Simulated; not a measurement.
Pulling on the Si1–H2 bond in H2OSi (SMILES O[SiH]) (multiplicity 1 held, fragments rigid). Energies count from the point at 1.545 Å.
Geometry at that point (charge 0, multiplicity 1):
```csv
atom,x (Å),y (Å),z (Å)
Si,-0.3778,-0.3348,0.3944
H,-1.5370,-0.1684,-0.6141
O,0.7828,0.4964,-0.4505
H,0.5644,0.8847,-1.3039
```

R- and RO- levels are restricted; in cc, def2 and unpolarised 6-31G sets they are followed outwards from rest. Active spaces are followed from a long bond inwards. Curves can end on different states.

Cores are frozen in the correlated methods.

The values were computed with an electronic-structure code. Each number belongs to the level named beside it.

R-PBE/cc-pV(T+d)Z gives 93.06 kcal/mol for the energy at R = 4.946 Å.

Task: Where do these levels fall relative to PBE: R-r2SCAN/cc-pV(T+d)Z, R-B3LYP/cc-pV(T+d)Z, R-wB97X-V/cc-pV(T+d)Z, R-MP2/cc-pV(T+d)Z, R-CCSD(T)/cc-pV(T+d)Z, SC-NEVPT2 on CASSCF(2,2)/cc-pV(T+d)Z, FIC-MRCISD+Q on CASSCF(2,2)/cc-pV(T+d)Z.

Result: R-r2SCAN/cc-pV(T+d)Z 7.28; R-B3LYP/cc-pV(T+d)Z 9.61; R-wB97X-V/cc-pV(T+d)Z 36.82; R-MP2/cc-pV(T+d)Z 18.18; R-CCSD(T)/cc-pV(T+d)Z -41.36; SC-NEVPT2 on CASSCF(2,2)/cc-pV(T+d)Z -21.23; FIC-MRCISD+Q on CASSCF(2,2)/cc-pV(T+d)Z -16.05 kcal/mol. 4 of 7 lie above PBE; the widest gap is to R-CCSD(T)/cc-pV(T+d)Z. With the bond this far stretched, CCSD(T) on a closed-shell reference breaks down and falls well below the two multireference levels: its value is a failure of the method, not the bond's true energy.

Doubts at one or more of the structures used: a restricted determinant that unrestricted orbitals would lower (R-PBE/cc-pV(T+d)Z, R-r2SCAN/cc-pV(T+d)Z, R-B3LYP/cc-pV(T+d)Z, R-wB97X-V/cc-pV(T+d)Z, R-MP2/cc-pV(T+d)Z, R-CCSD(T)/cc-pV(T+d)Z); other coupled-cluster roots lie near (R-CCSD(T)/cc-pV(T+d)Z); T1 above 0.05 (R-CCSD(T)/cc-pV(T+d)Z).
